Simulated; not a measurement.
Reactions of `[SiH3]C#CS[SiH3]`.

Calculated with an electronic-structure code (gas phase, PBE0-D4/def2-TZVP geometries, no zero-point term in ΔE). CCSD(T)/CBS is the MP2 limit (def2-TZVPP, def2-QZVPP) plus CCSD(T) − MP2 in def2-TZVPP, frozen cores. This one scheme is used for every species. Functionals use def2-TZVPP. Elements past krypton have def2 core potentials. For Br, Te outer-core shells are correlated without core-valence functions, which leaves a few kJ/mol of doubt a bond. Scalar relativity is left out up to krypton. One conformer a species, not always the lowest.

```json
{"reaction": "`[SiH3]C#CS[SiH3]` + H–F → `FC#C[SiH3]` + `[SiH3]S`", "CCSD(T)/CBS(def2) (kJ/mol)": "108"}
{"reaction": "`[SiH3]C#CS[SiH3]` + H₂Te → `[SiH3][TeH]` + `[SiH3]C#CS`", "CCSD(T)/CBS(def2) (kJ/mol)": "1"}
{"reaction": "`[SiH3]C#CS[SiH3]` + `OP[SiH3]` → `OP([SiH3])[SiH3]` + `C#CS[SiH3]`", "CCSD(T)/CBS(def2) (kJ/mol)": "24"}
{"reaction": "`[SiH3]C#CS[SiH3]` + `C=CBr` → `C=C([SiH3])Br` + `[SiH3]C#CS`", "CCSD(T)/CBS(def2) (kJ/mol)": "?"}
{"reaction": "`[SiH3]C#CS[SiH3]` + `OBS` → `[SiH3]OBS` + `[SiH3]C#CS`", "CCSD(T)/CBS(def2) (kJ/mol)": "-23"}
{"reaction": "`[SiH3]C#CS[SiH3]` + `OB(O)[TeH]` → `OB(O)[Te][SiH3]` + `C#CS[SiH3]`", "CCSD(T)/CBS(def2) (kJ/mol)": "?"}
{"reaction": "`[SiH3]C#CS[SiH3]` + `CN(C)N` → `CN(C)N[SiH3]` + `[SiH3]C#CS`", "CCSD(T)/CBS(def2) (kJ/mol)": "?"}
{"reaction": "`[SiH3]C#CS[SiH3]` + `O[BH][AlH2]` → `[AlH2][BH]O[SiH3]` + `C#CS[SiH3]`", "CCSD(T)/CBS(def2) (kJ/mol)": "-38"}
{"reaction": "`[SiH3]C#CS[SiH3]` + `[AlH2][NH][SiH3]` → `[AlH2][NH][SiH2][SiH3]` + `C#CS[SiH3]`", "CCSD(T)/CBS(def2) (kJ/mol)": "45"}
{"reaction": "`[SiH3]C#CS[SiH3]` + `BC[SiH2]S` → `BC[SiH2]S[SiH3]` + `C#CS[SiH3]`", "CCSD(T)/CBS(def2) (kJ/mol)": "-21"}
```

(1) Fill in the missing values. (Estimate.)

Largest T1 diagnostic: 0.014, for `O[BH][AlH2]`.

Results:

(1) Computed: `[SiH3]C#CS[SiH3]` + `C=CBr` → `C=C([SiH3])Br` + `[SiH3]C#CS`: +54.5 kJ/mol; `[SiH3]C#CS[SiH3]` + `OB(O)[TeH]` → `OB(O)[Te][SiH3]` + `C#CS[SiH3]`: -25.7 kJ/mol; `[SiH3]C#CS[SiH3]` + `CN(C)N` → `CN(C)N[SiH3]` + `[SiH3]C#CS`: +30.6 kJ/mol.

Wall-clock times of runs on species here (2 to 15 atoms): PBE0-D4/def2-TZVPP single point (24 runs), 0.15 to 6 s each on 2 to 4 threads; MP2/def2-QZVPP single point (21 runs), 3.4 to 49 s each on 2 to 4 threads; PBE0-D4/def2-TZVP relaxation (24 runs), 0.76 s to 1.8 min each on 2 to 4 threads, plus one NVIDIA H100 GPU for one of the runs; PBE0-D4/def2-TZVP vibrational analysis (18 runs), 1.2 s to 3.4 min each on 2 to 4 threads. They ran on various AMD EPYC, Arm Neoverse and Intel Xeon processors (where recorded). Some hosts and some GPUs were shared, so the times are rough. The program was a development build.
